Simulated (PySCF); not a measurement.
Vertical excitations of a molecule C₄H₄N₂ from TDDFT-CAM-B3LYP/def2-SVPD in PySCF, as energy in eV (oscillator strength): 3.86 (0.000), 4.52 (0.002), 4.89 (0.010), 5.23 (0.466), 7.19 (0.000), 7.42 (0.003), 7.80 (0.005), 8.03 (0.007), 8.20 (0.000), 8.30 (0.010). Lowest triplet (TDA): 2.66 eV. Geometry optimised at B3LYP-D3(BJ)/def2-SVP. One conformer was computed; it need not be the lowest.

Q: Which molecule gave these data?
A) c1cnccn1
B) C=C1N=CC=N1
C) C=C=C(N)C#N
D) C=C/C=N/C#N

A: B, C=C1N=CC=N1
